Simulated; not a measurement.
Input:

Input:
```yaml
crystal:
  periodic: [false, false, false]
  atoms:
    - {symbol: K, position_ang: [-0.00000000, -0.00000000, -0.77636802]}
    - {symbol: O, position_ang: [0.00000000, 0.00000000, 1.53236270]}
    - {symbol: H, position_ang: [0.00000000, 0.00000000, 2.49209083]}
basis:
  gaussian:
    orbitals: def2-TZVPD
hamiltonian:
  xc: {name: revPBE}
total_charge: -1
magnetization: {spin_polarized: true, initial_magnetization: 1}
output: {forces: true}
```

Q: What final total energy does it print?

A: -675.69046 Eh (revPBE/def2-TZVPD). The basis has 85 functions.
